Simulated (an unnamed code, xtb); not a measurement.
Breaking the Se1–H2 bond in CH4OSe (SMILES CO[SeH]) (multiplicity 1 held, fragments rigid). Energies count from the point at 1.484 Å.
Geometry at that point (charge 0, multiplicity 1):
```json
[
 {"atom": "Se", "x (Å)": "-0.4149", "y (Å)": "-0.1755", "z (Å)": "0.5953"},
 {"atom": "H", "x (Å)": "-1.2102", "y (Å)": "-1.1283", "z (Å)": "-0.2177"},
 {"atom": "O", "x (Å)": "1.0021", "y (Å)": "-0.0727", "z (Å)": "-0.5290"},
 {"atom": "C", "x (Å)": "0.8200", "y (Å)": "0.7815", "z (Å)": "-1.6553"},
 {"atom": "H", "x (Å)": "0.5450", "y (Å)": "1.7956", "z (Å)": "-1.3545"},
 {"atom": "H", "x (Å)": "1.7809", "y (Å)": "0.8024", "z (Å)": "-2.1719"},
 {"atom": "H", "x (Å)": "0.0548", "y (Å)": "0.3899", "z (Å)": "-2.3327"}
]
```

```
level                                  energy at R = 4.748 Å (eV)  cost
-------------------------------------  --------------------------  ----
GFN2-xTB                                                    3.471     -
R-HF/cc-pVDZ                                                7.339     -
U-HF/cc-pVDZ                                                2.332     -
R-MP2/cc-pVDZ                                               3.579     -
U-MP2/cc-pVDZ                                               2.966     -
R-SCS-MP2/cc-pVDZ                                           2.995     -
U-SCS-MP2/cc-pVDZ                                           3.038     -
R-CCSD/cc-pVDZ                                              3.727     -
U-CCSD/cc-pVDZ                                              3.046     -
R-CCSD(T)/cc-pVDZ                                           2.632     -
U-CCSD(T)/cc-pVDZ                                           3.043     -
CASSCF(4,3)/cc-pVDZ                                         2.909     -
SC-NEVPT2 on CASSCF(4,3)/cc-pVDZ                            2.962    ×1
FIC-NEVPT4(SD) on CASSCF(4,3)/cc-pVDZ                       3.061    ×1
FIC-MRCISD on CASSCF(4,3)/cc-pVDZ                           3.081     -
FIC-MRCISD+Q on CASSCF(4,3)/cc-pVDZ                         3.085    ×1
```

The rows run from 2.332 (U-HF/cc-pVDZ) to 7.339 eV (R-HF/cc-pVDZ). In cc-pVDZ the value moves U-HF 2.332, U-MP2 2.966, U-CCSD 3.046, U-CCSD(T) 3.043, a shift of 0.711 from U-HF to U-CCSD(T). At this distance R-CCSD ends too high (3.727 eV) and R-CCSD(T), whose triples correction overshoots, too low (2.632 eV), against 3.043 eV from U-CCSD(T) and 3.085 eV from FIC-MRCISD+Q: this is a failure of coupled cluster on a closed-shell reference for a broken bond, not the bond's true energy.

R- and RO- levels are restricted; in cc, def2 and unpolarised 6-31G sets they are followed outwards from rest. Unrestricted levels (U-) break spin symmetry where that is lower. Active spaces are followed from a long bond inwards. Curves can end on different states.

Frozen-core correlation. Filled d and f shells under p-block atoms count as core.

Doubts at one or more of the structures used: a restricted determinant that unrestricted orbitals would lower (R-HF/cc-pVDZ, R-MP2/cc-pVDZ, R-SCS-MP2/cc-pVDZ, R-CCSD/cc-pVDZ, R-CCSD(T)/cc-pVDZ); a spin-contaminated determinant (U-HF/cc-pVDZ, U-MP2/cc-pVDZ, U-SCS-MP2/cc-pVDZ, U-CCSD/cc-pVDZ, U-CCSD(T)/cc-pVDZ); other coupled-cluster roots lie near (R-CCSD/cc-pVDZ, R-CCSD(T)/cc-pVDZ); active orbitals that take no part (CASSCF(4,3)/cc-pVDZ, SC-NEVPT2 on CASSCF(4,3)/cc-pVDZ, FIC-NEVPT4(SD) on CASSCF(4,3)/cc-pVDZ, FIC-MRCISD on CASSCF(4,3)/cc-pVDZ, FIC-MRCISD+Q on CASSCF(4,3)/cc-pVDZ).

Codes used: unnamed code; xtb for the GFN methods. Values without a source in brackets are computed. The GFN methods have no spin term and hold the electronic entropy of 300 K.

Costs are rough ratios of core time to FIC-NEVPT4(SD) on CASSCF(4,3)/cc-pVDZ (about 4 s over the structures, on one shared machine); a dash marks a level with no comparable run of its own.
